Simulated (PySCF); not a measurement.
Several molecules and their computed UV-vis stick spectra, shuffled. Method: TDDFT CAM-B3LYP/def2-SVPD, vertical, gas phase, core orbitals frozen in the response in PySCF. Geometries: PBE0-D3(BJ)/def2-SVP; one conformer of each isolated species. Triplets are in the Tamm–Dancoff approximation. Atoms past krypton carry core potentials; spin–orbit coupling is left out.

A. `C=C[SiH2]S`
B. `BP[SiH2]CCC`
C. `[H][In]([H])([H])<-[NH2]C(C)(C)C`
D. `C[SiH]1C[SiH2]C1`

Lowest singlet levels (six at most, fewer where fewer were computed) with oscillator strengths:

1. 5.90 eV (f 0.040); 6.08 eV (f 0.005); 6.79 eV (f 0.020); 7.06 eV (f 0.458); 7.17 eV (f 0.009); 7.37 eV (f 0.055); T1 4.19 eV
2. 6.16 eV (f 0.013); 6.25 eV (f 0.008); 6.90 eV (f 0.113); 6.93 eV (f 0.136); 7.34 eV (f 0.011); 7.39 eV (f 0.131); T1 5.77 eV
3. 6.64 eV (f 0.001); 6.87 eV (f 0.001); 7.07 eV (f 0.001); 7.50 eV (f 0.000); 7.71 eV (f 0.067); 7.83 eV (f 0.000); T1 6.42 eV
4. 4.84 eV (f 0.101); 5.73 eV (f 0.078); 6.17 eV (f 0.014); 6.36 eV (f 0.023); 6.66 eV (f 0.078); 7.03 eV (f 0.065); T1 3.51 eV

**Question.** Match each spectrum to its molecule.

**Answer.** 1 = A, 2 = C, 3 = D, 4 = B.
- A: S1 at 5.90 eV, HOMO→LUMO (87%); Löwdin shares by element: HOMO sulfur 73%, silicon 9%, hydrogen 6% or more, carbon 5% or more; LUMO carbon 58%, sulfur 12%, silicon 12% (atoms not listed hold the other 18%); HOMO -8.69 and LUMO 0.26 eV.
- B: S1 at 4.84 eV, HOMO→LUMO (90%); Löwdin shares by element: HOMO phosphorus 58%, boron 18%, silicon 10%, hydrogen 6% or more; LUMO boron 47%, phosphorus 23%, hydrogen 17% or more; HOMO -8.40 and LUMO -0.51 eV.
- C: S1 at 6.16 eV, HOMO→LUMO (66%), HOMO→LUMO+1 (18%), HOMO→LUMO+2 (13%); Löwdin shares by element: HOMO (one of a set within 0.03 eV) hydrogen 56% or more, indium 40%; LUMO indium 28%, hydrogen 16% or more, carbon 9% or more (atoms not listed hold the other 46%); HOMO -8.57 and LUMO 0.46 eV.
- D: S1 at 6.64 eV, HOMO→LUMO+1 (94%); Löwdin shares by element: HOMO carbon 39% or more, silicon 31% (atoms not listed hold the other 30%); LUMO (one of a set within 0.03 eV) silicon 39%, carbon 17% or more (atoms not listed hold the other 44%); HOMO -8.77 and LUMO 1.17 eV; point group Cs, 2 of its 6 listed states under f = 0.0005.

Cost: 4 timed runs behind this (TDDFT CAM-B3LYP/def2-SVPD; inputs of 10 to 20 atoms) took 41 s to 2.7 min of wall time each, on one thread of Arm Neoverse V1 (where recorded). Some hosts were shared, so the times are rough.
